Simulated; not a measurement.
`C[SiH2]C(F)Cl` and `FC(Cl)C[SiH3]` differ in one atom or group.

PBE0-D4/def2-TZVP geometries, multiplicity 1. Each molecule was computed in one conformer, which needn't be the lowest.

```csv
property,`C[SiH2]C(F)Cl`
LUMO energy (PBE0/def2-TZVPP) / eV,0.17
HOMO energy (ωB97M-V/def2-TZVPP) / eV,-10.45
LUMO energy (PBE/def2-TZVPP) / eV,-0.80
size of the dipole moment (ωB97M-V/def2-TZVPP) / D,1.61
LUMO energy (ωB97M-V/def2-TZVPP) / eV,1.87
size of the dipole moment (B3LYP/def2-TZVPP) / D,1.61
```

Q: What does the change do to each property? (Estimate.)

A: The calculation gave: 
```csv
property,`FC(Cl)C[SiH3]`,shift
LUMO energy (PBE0/def2-TZVPP) / eV,0.36,0.19
HOMO energy (ωB97M-V/def2-TZVPP) / eV,-10.92,-0.47
LUMO energy (PBE/def2-TZVPP) / eV,-0.67,0.13
size of the dipole moment (ωB97M-V/def2-TZVPP) / D,1.89,0.28
LUMO energy (ωB97M-V/def2-TZVPP) / eV,1.99,0.12
size of the dipole moment (B3LYP/def2-TZVPP) / D,1.90,0.29
```

With PBE0 the HOMO falls by 0.47 eV and the LUMO rises by 0.19 eV, so the gap widens by about 0.66 eV. PBE moves the HOMO by -0.46 eV and ωB97M-V by -0.47 eV. Dipoles are sizes alone; their direction can turn.

B3LYP here is the variant with VWN-RPA as its local correlation; programs differ in this.

Positive LUMOs are unbound, so they and the gaps depend on the basis.

Wall-clock times of runs on species here (11 atoms): PBE0-D4/def2-TZVPP single point (2 runs), 2.6 to 3.5 s each; wB97M-V/def2-TZVPP single point (2 runs), 10 to 13 s each; PBE0-D4/def2-TZVP relaxation (2 runs), 21 to 35 s each. They ran on 4 threads of Arm Neoverse V1 or Arm Neoverse V2. The hosts were shared, so the times are rough. The program was a development build.
